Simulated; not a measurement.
One group Y is varied and pulled off as a radical: Y-Sn(N(CH3)2)3. Gas-phase values, no solvent. Each species was relaxed from one start; no search for lower structures was made at this level. In the def2 sets, heavy atoms carry core potentials. Strings in code marks are SMILES.

Method: PBE-D3(BJ)/def2-SVP // PBE0-D3(BJ)/def2-SVP.

```tsv
species	LUMO (eV)	HOMO–LUMO gap (eV)
group removed as a radical (`C[N](C)[Sn]([N](C)C)[N](C)C`)	–	–
Y = ethyl (`C[N](C)[Sn]([N](C)C)([N](C)C)[CH2]C`)	-0.49	3.77
Y = vinyl	-1.42	2.82
Y = 2,2,2-trifluoroethyl (`[CH2](C(F)(F)F)[Sn]([N](C)C)([N](C)C)[N](C)C`)	-0.79	…
```

Task: Some entries are withheld; supply them.

Result: 
- Y = 2,2,2-trifluoroethyl (`[CH2](C(F)(F)F)[Sn]([N](C)C)([N](C)C)[N](C)C`), HOMO–LUMO gap (eV): 3.62
